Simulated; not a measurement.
Question: The mean radii <r> (bohr) of the occupied orbitals of an atom or ion are listed with their occupations. Calculated with a radial shooting solver on a logarithmic mesh with Libxc functionals: non-relativistic Kohn-Sham, LB94 model potential, spin-polarised, spherical densities, point nucleus.

| orbital | occ. | <r> |
|---|---|---|
| 1s down | 1 | 0.01675 |
| 1s up | 1 | 0.01675 |
| 2s up | 1 | 0.06803 |
| 2s down | 1 | 0.06808 |
| 2p up | 1 | 0.05700 |

Name the element and its charge. Open shells, if any, are filled with parallel spins first.

Answer: Z = 90, thorium, charge +85: Th85+ in [He] 2s2 2p1. The 1s radius gives Z: for a bare nucleus <r> = 1.5/Z, 0.01667 bohr for Z = 90, and screening makes it slightly larger (0.01675 here). The occupations add up to 5, and the charge is Z minus that.

The calculation behind this took 0.05 s of wall time on one thread (processor not recorded).
